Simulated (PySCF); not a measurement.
**U⁵⁵⁺: ionisation energy**

U⁵⁵⁺ [Kr] 4d1 (2D) → U⁵⁶⁺ [Kr] (1S), as a difference of total energies. Calculation: PySCF 2.14, in an uncontracted even-tempered set (17 s from 7.7 bohr⁻², ratio 2.5; 11 p from 10 bohr⁻², ratio 2.5; 8 d from 10 bohr⁻², ratio 2.5; 4 f from 41 bohr⁻², ratio 2.7; 3 g from 61 bohr⁻², ratio 2.7); no relativity, point nucleus. Correlated levels: outer shells: [Ar] 3d10 frozen; virtual orbitals above 40 to 60 times the deepest correlated orbital energy dropped. The calculations carry no spin-orbit coupling.

| method | ionisation energy (eV) |
| --- | --- |
| UHF | 3249.8 |
| LDA | 3253.4 |
| PBE | 3253.5 |
| PBE0 | 3253.0 |
| r2SCAN | 3252.2 |
| PBEsol | 3253.2 |
| TPSS | 3253.1 |
| MP2 (outer shells) | 3249.1 |
| SCS-MP2 (outer shells) | 3249.1 |

A first-order spin-orbit estimate (lowest level to lowest level, LS coupling) adds 31.456 eV.

The gap to the reference is mostly relativistic.

First order in ζ underestimates the shift of j = l − 1/2 levels at high Z.

For comparison: 3301 ± 5 eV (theoretical estimate listed by NIST; NIST Atomic Spectra Database, ionization energies).
